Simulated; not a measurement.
One start relaxed at several levels (unnamed code in def2-TZVP; correlated levels with the program's default frozen cores; the program runs unrestricted): [AlH3]+, multiplicity 2.

```xyz
4

Al     0.0028     0.0155    -0.0114
H      0.6718    -0.4324     1.3484
H     -0.2921     1.5041    -0.2849
H     -0.3825    -1.0872    -1.0521
```
Charge +1, spin multiplicity 2.

CCSD(T) started from a stationary point reached with PBE0/def2-TZVP. Bonds are judged by distance (1.2 times the sum of covalent radii, 1.32 for bridging hydrogen, 1.5 where pieces are held stiffly; atoms across a flat four-ring of two O, N, S or halogen bridges, and doubly bridged s-block atoms, are not joined).

The multiplicity alone is fixed; the levels may sit in different spatial states.

| level | first stationary point | lowering from it (kcal/mol) | final structure | point group | Al–H bonds (Å) | lowest mode (cm⁻¹) | rough cost (core-s, shared machine) |
|---|---|---|---|---|---|---|---|
| PBE | minimum | 0.0 | same bonds, planar with angles of 65°, 148° and 148° | C2v | 1.559 to 1.684 | 374 | 20 |
| r2SCAN | minimum | 0.0 | same bonds, planar with angles of 65°, 147° and 147° | C2v | 1.547 to 1.673 | 365 | 30 |
| B3LYP (VWN5) | minimum | 0.0 | same bonds, planar with angles of 67°, 147° and 147° | C2v | 1.544 to 1.673 | 392 | 20 |
| PBE0 | minimum | 0.0 | same bonds, planar with angles of 64°, 148° and 148° | C2v | 1.549 to 1.671 | 380 | 20 |
| CCSD(T) | minimum | 0.0 | same bonds, planar with angles of 65°, 148° and 148° | C2v | 1.546 to 1.673 | 366 | 70 (from a pre-relaxed start) |

No other multiplicity that converged ends lower.
PBE, r2SCAN, B3LYP (VWN5), PBE0: At the end point <S²> = 0.76.
CCSD(T): At the end point <S²> of the reference = 0.78.
